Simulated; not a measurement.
Species: Mt+. Configuration: [Hg] 5f14 6p(1/2: 2, 3/2: 3) 6d(3/2: 4, 5/2: 3) 7s2 (not the ground configuration).

All-electron calculation, Dirac Kohn-Sham, BLYP, spin-unpolarised, spherical densities, finite nucleus; Fermi nuclear charge, rms radius 6.02 fm (estimated from 0.836 A^(1/3) + 0.57 fm). Program: a radial shooting solver on a logarithmic mesh with Libxc functionals.

Energy parts (Ry):
total: -87900.5451
kinetic: 121793.8279
electron-nucleus: -239929.4314
Hartree: 31567.5708
exchange-correlation: -1332.5124

Orbitals (lengths in bohr, moments of r in powers of bohr; r(max) is where P^2 peaks; r(90%) holds 90 % of the orbital's charge):
orbital,occ.,eigenvalue (Ry),r(max),<r^2>,r(90%),small-component weight
1s1/2,2,-13068.56,0.005677,0.0001552,0.0196,1.92e-01
2s1/2,2,-2620.358,0.03651,0.002214,0.0684,4.71e-02
2p1/2,2,-2550.371,0.02424,0.001442,0.0579,4.76e-02
2p3/2,4,-1866.983,0.03572,0.002591,0.0751,3.67e-02
3s1/2,2,-696.7417,0.1047,0.01456,0.167,1.65e-02
3p1/2,2,-662.6313,0.09545,0.01276,0.159,1.66e-02
3p3/2,4,-498.4765,0.1178,0.01873,0.190,1.33e-02
3d3/2,4,-444.7672,0.08922,0.01375,0.168,1.32e-02
3d5/2,6,-415.7439,0.09475,0.01527,0.177,1.25e-02
4s1/2,2,-196.0169,0.2319,0.06565,0.345,6.37e-03
4p1/2,2,-179.4633,0.2262,0.06387,0.343,6.30e-03
4p3/2,4,-133.2323,0.2673,0.08823,0.402,5.04e-03
4d3/2,4,-107.3425,0.2533,0.08420,0.399,4.81e-03
4d5/2,6,-99.65838,0.2641,0.09124,0.415,4.55e-03
4f5/2,6,-65.61577,0.2168,0.07905,0.399,4.20e-03
4f7/2,8,-63.38195,0.2214,0.08216,0.406,4.09e-03
5s1/2,2,-49.68657,0.4639,0.2572,0.675,2.37e-03
5p1/2,2,-42.41244,0.4691,0.2682,0.693,2.26e-03
5p3/2,4,-29.48659,0.5476,0.3687,0.812,1.75e-03
5d3/2,4,-18.86557,0.5689,0.4229,0.882,1.52e-03
5d5/2,6,-17.00742,0.5917,0.4600,0.920,1.41e-03
5f5/2,6,-4.68707,0.6490,0.6867,1.16,9.71e-04
5f7/2,8,-4.32432,0.6623,0.7223,1.20,9.30e-04
6s1/2,2,-9.01599,0.9339,1.115,1.41,6.63e-04
6p1/2,2,-6.51717,0.9866,1.298,1.53,5.72e-04
6p3/2,3,-4.02096,1.185,1.943,1.89,3.85e-04
6d3/2,4,-1.26553,1.458,3.666,2.69,2.07e-04
6d5/2,3,-1.08044,1.548,4.250,2.90,1.78e-04
7s1/2,2,-1.21275,2.199,7.125,3.64,1.03e-04

The highest occupied level is 6d5/2 at -14.700 eV. Summed over all electrons, <r^2> = 72.12 bohr^2, which gives a Langevin (diamagnetic) susceptibility term of -57.1 x 10^-6 cm^3/mol. The density falls to 0.001 e/bohr^3 at r = 4.24 bohr. The electron density at the nucleus is 2.675e+07 e/bohr^3.

Run time: the calculation behind this took 0.23 s of wall time on one thread (processor not recorded).
